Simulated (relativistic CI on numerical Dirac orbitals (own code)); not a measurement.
## Sensitivity of the levels of U XLVI to α

Computed by Dirac-Coulomb-Breit CI, KLI orbitals optimised for each configuration, derivatives by finite differences, unscaled Slater integrals, QED left out (own radial code, finite nucleus).

Configuration list (outside the closed core [Ar] 3d10): 4s²4p⁶4d¹⁰4f, 4s²4p⁶4d⁹4f², 4s²4p⁵4d¹⁰4f², 4s²4p⁶4d¹⁰5s, 4s²4p⁶4d¹⁰5p, 4s4p⁶4d¹⁰4f², 4s²4p⁶4d¹⁰5d, 4s²4p⁶4d⁹4f5s. Levels of other configurations are missing.

With x = (α/α₀)² − 1 an excitation energy changes as ω = ω₀ + qx; K = 2q/ω₀ is the relative enhancement. Terms are leading LS components, so labels can repeat.

Lowest level 4s²4p⁶4d¹⁰4f ²F°5/2.

```
              Level  ω₀ (cm⁻¹)  q (cm⁻¹)        K
4s²4p⁶4d¹⁰4f ²F°7/2     122673    115300     1.88
 4s²4p⁶4d⁹4f² ⁴F3/2    2282365     26870   0.0235
 4s²4p⁶4d⁹4f² ⁴F5/2    2284745     19120   0.0167
 4s²4p⁶4d⁹4f² ⁴G7/2    2311657     21040   0.0182
4s²4p⁶4d⁹4f² ²K13/2    2331364     10950  0.00939
 4s²4p⁶4d⁹4f² ⁴H9/2    2345252     16290   0.0139
 4s²4p⁶4d⁹4f² ⁴F5/2    2351904     23260   0.0198
4s²4p⁶4d⁹4f² ⁴I11/2    2360914     13560   0.0115
 4s²4p⁶4d⁹4f² ⁴D3/2    2378653     31260   0.0263
 4s²4p⁶4d⁹4f² ⁴G7/2    2385081     22820   0.0191
 4s²4p⁶4d⁹4f² ⁴P1/2    2398749     31720   0.0264
 4s²4p⁶4d⁹4f² ⁴F7/2    2398817    128300    0.107
 4s²4p⁶4d⁹4f² ²H9/2    2411512     29400   0.0244
```

At this charge energies of transitions that change n are usually good to better than 1 %, and those within a shell (Δn = 0) to a few per cent.
